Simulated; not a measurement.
Compare A (`[CH3][Al]1[CH2]O[SiH2]1`) with its isomer B (`O[SiH]1C[CH2][AlH]1`).

Calculated with an electronic-structure code (gas phase, PBE0-D4/def2-TZVP geometries, no zero-point term in ΔE). CBS: MP2 limit from def2 TZ/QZ plus the TZ coupled-cluster correction, frozen cores. DFT in def2-TZVPP. B3LYP here is the variant with VWN-RPA as its local correlation; programs differ in this. Each species was taken in one conformer, which may not be the lowest.

(1) Which is lower in electronic energy at CCSD(T)/CBS, and by how much? (An estimate is asked.)

(2) Give E(B) − E(A) in kcal/mol with PBE0-D4, HF/def2-TZVPP, B2PLYP, MP2/def2-TZVPP, B3LYP-D4, B3LYP, ωB97M-V. (Best estimate.)

Largest T1 diagnostic: 0.013.

Results:

(1) Computed: B, by 10.2 kcal/mol.

(2) The program gave: PBE0-D4 -9.7, HF/def2-TZVPP -8.6, B2PLYP -8.1, MP2/def2-TZVPP -11.2, B3LYP-D4 -7.8, B3LYP -6.5, ωB97M-V -9.3. None reverses the order clearly.

The D4 term adds −1.3 kcal/mol with B3LYP and −0.7 kcal/mol with PBE0; it sums over pairs of atoms, weighted by their polarisabilities, and B3LYP, whose exchange is more repulsive, gets the larger term. In def2-TZVPP, CCSD(T) changes the Hartree–Fock value by −1.1 kcal/mol (the triples alone add +0.1 kcal/mol) and MP2 changes it by −2.6 kcal/mol.

Wall-clock times of runs on species here (12 atoms): PBE0-D4/def2-TZVPP single point (2 runs), 5.5 s each; B97M-V/def2-TZVPP single point, 12 s; PBE0-D4/def2-TZVP relaxation (2 runs), 46 to 53 s each; PBE0-D4/def2-TZVP vibrational analysis, 3.5 min. They ran on 4 threads of Arm Neoverse V1 (where recorded). Some hosts were shared, so the times are rough. The program was a development build.
